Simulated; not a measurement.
Molecule: chloro(2-methylpropyl)silane, C4H11ClSi, net charge 0, singlet state. 
Structure (B3LYP-D3(BJ)/def2-TZVP minimum search):
```
C
H 1 1.0945
C 1 1.5288 2 107.88
H 3 1.0913 1 112.00 2 -56.79
H 3 1.0914 4 107.54 1 -121.96
H 3 1.0937 4 107.77 5 -115.94
C 1 1.5293 2 107.89 3 119.77
H 7 1.0918 1 111.27 2 60.38
H 7 1.0921 8 107.99 1 122.17
H 7 1.0936 8 107.81 9 116.23
C 1 1.5386 2 107.60 3 -120.98
H 11 1.0948 1 109.66 2 -63.91
H 11 1.0981 12 105.95 1 118.34
Si 11 1.8697 12 107.00 13 113.75
H 14 1.4775 11 113.12 12 -168.02
H 14 1.4786 15 109.20 4 -167.36
Cl 14 2.0776 15 106.84 16 -115.85
```
Charge 0, spin multiplicity 1.

Basis-set convergence of Hartree-Fock and CCSD correlation energies (hartree) with the program. Correlated levels leave the core frozen unless marked. Spin-orbit coupling is left out. No relativistic terms.

```json
[
 {"basis": "cc-pV(D+d)Z", "functions": "157", "E(HF)": "-906.39097", "E(corr, CCSD)": "-0.90493"},
 {"basis": "cc-pV(T+d)Z", "functions": "352", "E(HF)": "-906.46501", "E(corr, CCSD)": "-1.09951"},
 {"basis": "cc-pV(Q+d)Z", "functions": "678", "E(HF)": "-906.48204", "E(corr, CCSD)": "-1.16060"}
]
```

Extrapolating the two largest sets (X = 3 and 4) as X^-3: E(corr) = (64·(-1.16060) - 27·(-1.09951))/37 = -1.2052 Eh, an estimate of the basis-set limit. The largest set recovers 96.3 % of it, the smallest 75.1 %.
